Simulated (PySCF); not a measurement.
Point groups of optimised structures. Method: PBE0-D3(BJ)/def2-SVP geometry optimisation, gas phase (PySCF 2.14.0). The symmetry is that of the one conformer found, every atom within 0.08 Å of its image; none is proved a minimum here.

(1) What symmetry has PF2Br (`FP(F)Br`)?

(2) Point group, rotor type and polarity of `[CH3:1][C@@H:2]1[CH2:3][Se:4][C@@:5]1([CH3:6])[F:7]` with C1–C2–C3–Se4 -150°, C2–C3–Se4–C5 18°, C3–Se4–C5–C6 103°, C1–C2–C5–Se4 150°?

(3) Point group, rotor type and polarity of `[O]=[Mn](=[O])(=[O])[Cl]` (MnO3Cl)?

Results:

(1) Cs; asymmetric top; symmetry number 1; 2 operations, which sort the 4 atoms into 3 sets; dipole 1.15 D, in the ac plane, which is the mirror; A, B, C = 7265, 2134, 1826 MHz.

(2) C1; asymmetric top; symmetry number 1; this conformer is chiral (no improper operation); dipole 2.48 D.

(3) C3v; prolate symmetric top; symmetry number 3; 6 operations, which sort the 5 atoms into 3 sets; dipole 0.26 D, along the axis; A, B, C = 4929, 2551, 2550 MHz.

Cost: 3 timed runs behind this (PBE0-D3(BJ)/def2-SVP geometry optimisation; inputs of 4 to 16 atoms) took 14 s to 2.7 min of wall time each, on one thread of Intel Xeon Platinum 8488C or Intel Xeon at 2.5 GHz (where recorded). Some hosts were shared, so the times are rough.
